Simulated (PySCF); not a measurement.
An EPR job on `C([CH]C)(=C=C)C#N` [radical].

Method: UKS B3LYP, pcH-1 on C H N, non-relativistic, mean-field spin-orbit, GIAO (PySCF 2.14.0). Geometry: GFN2-xTB. The command runs a driver script over a list of jobs; the input below is this job's line of settings and its coordinates in Å.

Command:
```bash
OMP_NUM_THREADS=1 python probes_run.py task.json out
```

Input:
```
{"job": {"kind": "epr", "basis": "pcH-1"}, "charge": 0, "multiplicity": 2}
C      2.193523    -0.762598     0.492551
C      1.201854    -0.045597     0.096137
C      0.183782     0.734214    -0.334488
C      0.567852     1.985385    -0.896960
N      0.868621     2.992704    -1.350816
C     -1.171656     0.429604    -0.276918
C     -1.700638    -0.834262     0.284904
H      2.692570    -1.473511    -0.154628
H      2.591139    -0.700409     1.498159
H     -1.876628     1.150800    -0.660121
H     -0.896020    -1.473229     0.641659
H     -2.275919    -1.375353    -0.469687
H     -2.382868    -0.627262     1.112479
```

Output:
```
UKS, coarse grid
  cycle   1  E = -286.83700996  |g| = 3.68e-01
  cycle   2  E = -286.66030834  |g| = 7.44e-01
  cycle   3  E = -286.89653827  |g| = 1.35e-01
  cycle   4  E = -286.90504328  |g| = 3.45e-02
  cycle   5  E = -286.90570496  |g| = 1.29e-02
  cycle   6  E = -286.90581815  |g| = 4.60e-03
  cycle   7  E = -286.90584937  |g| = 3.11e-03
  cycle   8  E = -286.90585860  |g| = 1.21e-03
  cycle   9  E = -286.90586097  |g| = 6.79e-04
UKS, final grid
  cycle   1  E = -286.90584670  |g| = 8.79e-04
  cycle   2  E = -286.90584630  |g| = 1.37e-03
  cycle   3  E = -286.90584724  |g| = 1.88e-04
  cycle   4  E = -286.90584728  |g| = 1.52e-04
  cycle   5  E = -286.90584732  |g| = 1.36e-04
  cycle   6  E = -286.90584734  |g| = 1.51e-05
  cycle   7  E = -286.90584734  |g| = 5.76e-06
E = -286.90584734 Eh   <S^2> = 0.7797 (exact 0.7500)
g shifts (ppm)      1          2          3
  rmc          -138       -138       -138
  gc             27          1         29
  oz_so         -51        -22        553
  total        -162       -159        444
hyperfine (MHz)  atom isotope    a_iso     a_fc   dipolar eigenvalues
    0   13C     -40.27     -40.27     -9.87      2.58      7.30
    1   13C      52.39      52.39    -52.49    -39.32     91.82
    2   13C     -52.84     -52.84    -26.90     10.28     16.62
    3   13C      14.10      14.10     -2.11     -0.26      2.37
    4   14N      -1.17      -1.17     -4.03      1.37      2.66
    5   13C      64.16      64.16    -56.27    -54.63    110.91
    6   13C     -22.00     -22.00     -1.49      0.61      0.88
    7    1H     112.52     112.52     -3.12     -2.25      5.36
    8    1H     112.35     112.35     -3.12     -2.25      5.37
    9    1H     -45.56     -45.56    -26.81     -0.72     27.53
   10    1H       1.88       1.88     -3.77     -1.18      4.95
   11    1H      71.67      71.67     -3.85     -2.56      6.40
   12    1H      71.03      71.03     -3.84     -2.56      6.40
```

rmc, gc and oz_so are the mass-correction, gauge-correction and orbital-Zeeman/spin–orbit parts of the g shift along its three principal axes; a_iso is the isotropic hyperfine coupling and a_fc its Fermi-contact part. Atoms in this output count from 0.

**Question.** Get g_iso from the total shifts.

**Answer.** Their mean is 41 ppm; added to g_e = 2.002319 it gives 2.00236.

**Question.** How far is ⟨S²⟩ from the pure-spin value?

**Answer.** S = 0.5 gives S(S+1) = 0.75; the run has 0.7797, 0.0297 more.

Main results: ⟨S²⟩ 0.780; g_iso 2.0024.

Geometry: GFN2-xTB, one conformer, isolated molecule.

On one thread of an Arm Neoverse N1, shared host with 64 logical CPUs at a one-minute load of 42, this took 70 s wall (with the writing of density and orbital grids) and 0.84 GiB of memory at its peak.
Labels such as C1 count atoms from 1, the log's own numbers from 0.
